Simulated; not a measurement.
C₂H₇B₂ClO, SMILES `CCB(O)BCl`. Charge 0, multiplicity 1.

Cartesian coordinates in Å:
```
C -0.5224 1.5684 -0.6117
C 0.0834 0.2481 -1.0936
B 0.0833 -0.8670 0.0074
O -0.4388 -2.0811 -0.2995
B 0.7281 -0.6323 1.5947
Cl 0.4163 -1.8877 2.7842
H -1.5816 1.4540 -0.3664
H -0.0180 1.9384 0.2856
H -0.4472 2.3481 -1.3730
H 1.1331 0.4275 -1.3701
H -0.4186 -0.0991 -2.0020
H -0.4076 -2.6935 0.4454
H 1.3901 0.2761 1.9988
```

(1) What are the harmonic wavenumbers in cm⁻¹ at PBE0-D4/def2-TZVP (finite differences of forces, unscaled)? (Estimate.)

(2) Is this a minimum?

(3) Give the ideal-gas thermochemistry at 298.15 K and 1 bar (rigid rotor, harmonic oscillator; point group C1, symmetry number 1).

(4) And at 400, 500, 600, 800 and 1000 K?

Results:

(1) Computed: 23, 46, 133, 167, 198, 324, 423, 464, 654, 685, 752, 810, 818, 920, 979, 1020, 1041, 1079, 1225, 1255, 1303, 1394, 1405, 1444, 1495, 1501, 2637, 3009, 3042, 3078, 3111, 3116, 3796.

(2) Yes, all 33 modes are real.

(3) Zero-point energy 259.3 kJ/mol; H(298) − E = 283.0 kJ/mol; entropy 383.6 J/(mol·K), of which translation 166.8, rotation 117.6, vibration 99.2; G(298) − E = 168.6 kJ/mol. Modes under 100 cm⁻¹ are hindered rotations or soft bends, so the harmonic entropy is rough.

(4) 
```json
{"T (K)": "400", "H − E (kJ/mol)": "296.5", "S (J/mol/K)": "422.5", "G − E (kJ/mol)": "127.5"}
{"T (K)": "500", "H − E (kJ/mol)": "312.3", "S (J/mol/K)": "457.6", "G − E (kJ/mol)": "83.5"}
{"T (K)": "600", "H − E (kJ/mol)": "330.1", "S (J/mol/K)": "490.0", "G − E (kJ/mol)": "36.1"}
{"T (K)": "800", "H − E (kJ/mol)": "370.4", "S (J/mol/K)": "547.7", "G − E (kJ/mol)": "-67.8"}
{"T (K)": "1000", "H − E (kJ/mol)": "415.3", "S (J/mol/K)": "597.7", "G − E (kJ/mol)": "-182.5"}
```

Wall times of runs on this molecule (13 atoms): PBE0-D4/def2-TZVP relaxation, 39 s; PBE0-D4/def2-TZVP vibrational analysis, 2.8 min. They ran on 4 threads (processor not recorded). The program was a development build.
